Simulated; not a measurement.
Q: Species: Ac2+. Configuration: [Rn] 7s1 (the NIST ground configuration). Method: scalar-relativistic Kohn-Sham, Slater X-alpha with alpha = 0.89, spin-unpolarised, spherical densities, finite nucleus; Fermi nuclear charge, rms radius 5.6697 fm; computed with a radial shooting solver on a logarithmic mesh with Libxc functionals. Some entries of the table are withheld. Estimate them.

| orbital | occ. | eigenvalue (hartree) | r(max) (bohr) |
|---|---|---|---|
| 1s | 2 | -3941.621 | 0.008614 |
| 2s | 2 | -730.1817 | 0.05074 |
| 2p | 6 | (1) | 0.04294 |
| 3s | 2 | -183.1373 | 0.1433 |
| 3p | 6 | -150.6442 | 0.1451 |
| 3d | 10 | -120.9060 | 0.1183 |
| 4s | 2 | -46.22912 | 0.3194 |
| 4p | 6 | -35.56267 | 0.3395 |
| 4d | 10 | -24.30144 | 0.3428 |
| 4f | 14 | -12.16630 | 0.2995 |
| 5s | 2 | -10.48410 | (2) |
| 5p | 6 | -7.23299 | 0.7426 |
| 5d | 10 | -3.68814 | 0.8472 |
| 6s | 2 | -2.12346 | 1.440 |
| 6p | 6 | -1.33231 | 1.707 |
| 7s | 1 | -0.56910 | 3.292 |

A: 
(1) 2p eigenvalue (hartree): -614.3783
(2) 5s r(max) (bohr): 0.6696

Time and hardware: the calculation behind this took 0.2 s of wall time on one thread (processor not recorded).
